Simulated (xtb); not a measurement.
Someone meant to run GFN2-xTB with ALPB(water) run with xtb 6.7.1 on C4H3S, doublet, geometry from GFN2-xTB.

Input for xtb:
```
$ xtb mol.xyz --gfn 2 --chrg 0 --uhf 1 --alpb water --json

# file mol.xyz
8

S    -0.00127787    0.06970181    1.20878531
C    -0.01316788    1.23910850
C     0.01247167   -1.17275513    0.00395312
C    -0.00754797    0.76302635   -1.27874893
C     0.00761731   -0.66385036   -1.25401862
H     0.02325580   -2.19950722    0.31126409
H    -0.01339697    1.35042145   -2.17665447
H     0.01434834   -1.25931936   -2.14986897
```

What the program printed (banner, timings and long lists left out):

```
########################################################################
[ERROR] Program stopped due to fatal error
-2- reading geometry input 'mol.xyz' failed
-1- Error: Could not parse coordinates from xyz file
 --> mol.xyz:4:31
  |
4 | C    -0.01316788    1.23910850
  |                               ^ expected real value
  |
########################################################################
```

Problem. What went wrong, and how is it mended?

Solution. The z coordinate of atom 2 was lost. The program stops before any SCF cycle: `-1- Error: Could not parse coordinates from xyz file`. Mend: give three coordinates.
```diff
-C    -0.01316788    1.23910850
+C     -0.01316788     1.23910850    -0.02540317
```
The mended run converges to -13.20112 Eh.
